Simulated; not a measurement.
Computed with an electronic-structure code on PBE0-D4/def2-TZVP structures; ΔE is electronic, products minus reactants. CCSD(T)/CBS is the MP2 limit (def2-TZVPP, def2-QZVPP) plus CCSD(T) − MP2 in def2-TZVPP, frozen cores. This one scheme is used for every species. Functionals use def2-TZVPP. One conformer a species, not always the lowest.

Consider the substitution at a C–C bond: `BCCCCl` + H–F → `FCCCl` + `BC`.

`BCCCCl`:

```xyz
13

B    -1.643    0.871   -1.094
C    -0.220    0.583   -0.563
C     0.011   -0.687    0.239
C     1.367   -0.769    0.901
Cl    1.586    0.514    2.130
H    -2.601    0.317   -0.633
H    -1.814    1.707   -1.934
H     0.549    0.720   -1.332
H    -0.072    1.459    0.103
H    -0.769   -0.798    0.998
H    -0.074   -1.561   -0.419
H     2.175   -0.641    0.180
H     1.504   -1.715    1.423
```

H–F:

Cartesian coordinates in Å:
```
F -0.322 0.276 0.179
H 0.322 -0.276 -0.179
```

`FCCCl`:

Cartesian coordinates in Å:
```
F -0.172 -1.294 1.266
C -0.083 -0.009 0.770
C 0.077 -0.084 -0.729
Cl 0.190 1.562 -1.384
H 0.778 0.483 1.230
H -0.995 0.531 1.038
H -0.781 -0.571 -1.191
H 0.987 -0.617 -1.000
```

`BC`:

Cartesian coordinates in Å:
```
B -0.300 0.822 0.089
C 0.252 -0.623 0.008
H -1.441 1.029 0.392
H 0.382 1.760 -0.215
H -0.256 -1.351 0.643
H 0.028 -0.923 -1.031
H 1.335 -0.713 0.115
```

(1) Is it downhill or uphill in electronic energy at CCSD(T)/CBS, and by how much? (Estimate.)

(2) What do these levels give: PBE0-D4, r2SCAN, HF/def2-TZVPP, SCS-MP2/def2-TZVPP, HF/def2-QZVPP, HF/CBS(def2)? (An estimate is asked.)

Largest T1 diagnostic among the species: 0.010.

## Answers

(1) Computed: Uphill: ΔE = +46.1 kJ/mol.

(2) The program gave: PBE0-D4 39.0, r2SCAN 29.3, HF/def2-TZVPP 12.6, SCS-MP2/def2-TZVPP 41.0, HF/def2-QZVPP 13.0, HF/CBS(def2) 13.1 kJ/mol.

The D4 term adds +10.7 kJ/mol with B3LYP and +6.0 kJ/mol with PBE0; it sums over pairs of atoms, weighted by their polarisabilities, and B3LYP, whose exchange is more repulsive, gets the larger term. In def2-TZVPP, CCSD(T) changes the Hartree–Fock value by +28.8 kJ/mol (the triples alone add +2.9 kJ/mol) and MP2 changes it by +39.4 kJ/mol.

B3LYP here is the variant with VWN-RPA as its local correlation; programs differ in this.

Wall-clock times of runs on species here (2 to 13 atoms): PBE0-D4/def2-TZVPP single point (4 runs), 0.15 to 3.3 s each on 2 to 4 threads; CCSD(T)/def2-TZVPP single point (4 runs), 0.25 s to 3.1 min each on 2 to 4 threads, plus one NVIDIA H100 GPU for one of the runs; CCSD(T)/def2-QZVPP single point (3 runs), 0.75 to 8 s each on 2 threads, plus one NVIDIA H100 GPU for 2 of the runs; PBE0-D4/def2-TZVP relaxation (4 runs), 0.76 to 33 s each on 2 to 4 threads; PBE0-D4/def2-TZVP vibrational analysis (2 runs), 1.2 to 38 s each on 2 threads; MP2/def2-QZVPP single point, 28 s on 4 threads. They ran on AMD EPYC 7R13 or Arm Neoverse V2 (where recorded). Some hosts and some GPUs were shared with other jobs. The program was a development build.
